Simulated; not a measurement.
Results of a calculation; reference values are marked as such.
Question: Ionisation of Th28+, [Kr] 4d10 4f14 5s2, to Th29+, [Kr] 4d10 4f14 5s1, under several functionals. Dirac Kohn-Sham, spin-unpolarised, spherical densities, finite nucleus; a radial shooting solver on a logarithmic mesh with Libxc functionals. Known Delta-SCF values: OLYP 951.87 eV. What does AM05 give, and what is its highest occupied eigenvalue?

Answer: 951.96 eV by Delta-SCF; the 5s1/2 eigenvalue is -934.39 eV. NIST: 970 eV (theoretical).

Beside tabulated values, note that spin-unpolarised runs miss the spin-polarisation part of the exchange energy of open shells.

Run times: 12 timed runs behind this needed 0.15 to 0.17 s of wall time each (median 0.16 s), on one thread (processor not recorded).
